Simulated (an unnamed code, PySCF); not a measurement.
CF3O2S, SMILES C(F)(F)(F)[S](=O)=O (connectivity only; charge and spin as stated), charge -1, multiplicity 1. Atoms are numbered in the order given.

```xyz
7

O      1.4846     0.3030     1.2735
S      1.0768    -0.4238     0.0000
O      1.4846     0.3030    -1.2735
C     -0.8453    -0.0129     0.0000
F     -1.1113     1.3049     0.0000
F     -1.4655    -0.5448    -1.0860
F     -1.4655    -0.5448     1.0860
```
Charge -1, spin multiplicity 1.

Geometry optimised at B3LYP-D3(BJ)/def2-SVPD. The spin state was assumed, not searched. The isomer is the one that the SMILES or the coordinates give; other isomers of the formula were not compared.

Two levels are set side by side: PBE-D3(BJ)/def2-SVPD (unnamed code) and B3LYP-D3(BJ)/def2-SVPD (unnamed code). Each level has its own optimised geometry; the coordinates shown are those of the second. Frequencies come from the Hessian of PySCF at each geometry. Differences are taken from unrounded values.

```csv
quantity,B3LYP-D3(BJ)
mean bond length (Å),1.512
bond O1–S2 (Å),1.522
bond S2–O3 (Å),1.522
bond S2–C4 (Å),1.966
bond C4–F5 (Å),1.344
bond C4–F6 (Å),1.359
bond C4–F7 (Å),1.359
highest harmonic wavenumber (cm⁻¹),1152
mean harmonic wavenumber (cm⁻¹),607
zero-point energy (kcal/mol),13.02
```

**Question.** What does PBE-D3(BJ) give, and how far is it from B3LYP-D3(BJ)? (An estimate is asked for; the answer gives what the named calculation found.)

**Answer.** 
```json
[
 {"quantity": "mean bond length (Å)", "PBE-D3(BJ)": "1.529", "PBE-D3(BJ) minus B3LYP-D3(BJ)": "0.017"},
 {"quantity": "bond O1–S2 (Å)", "PBE-D3(BJ)": "1.536", "PBE-D3(BJ) minus B3LYP-D3(BJ)": "0.014"},
 {"quantity": "bond S2–O3 (Å)", "PBE-D3(BJ)": "1.536", "PBE-D3(BJ) minus B3LYP-D3(BJ)": "0.014"},
 {"quantity": "bond S2–C4 (Å)", "PBE-D3(BJ)": "2.001", "PBE-D3(BJ) minus B3LYP-D3(BJ)": "0.036"},
 {"quantity": "bond C4–F5 (Å)", "PBE-D3(BJ)": "1.356", "PBE-D3(BJ) minus B3LYP-D3(BJ)": "0.012"},
 {"quantity": "bond C4–F6 (Å)", "PBE-D3(BJ)": "1.372", "PBE-D3(BJ) minus B3LYP-D3(BJ)": "0.013"},
 {"quantity": "bond C4–F7 (Å)", "PBE-D3(BJ)": "1.372", "PBE-D3(BJ) minus B3LYP-D3(BJ)": "0.013"},
 {"quantity": "highest harmonic wavenumber (cm⁻¹)", "PBE-D3(BJ)": "1092", "PBE-D3(BJ) minus B3LYP-D3(BJ)": "-60"},
 {"quantity": "mean harmonic wavenumber (cm⁻¹)", "PBE-D3(BJ)": "576", "PBE-D3(BJ) minus B3LYP-D3(BJ)": "-31"},
 {"quantity": "zero-point energy (kcal/mol)", "PBE-D3(BJ)": "12.35", "PBE-D3(BJ) minus B3LYP-D3(BJ)": "-0.67"}
]
```

GGA bonds tend to be longer and softer than those of functionals with exact exchange. Differences between two approximate levels are no errors against the true value.
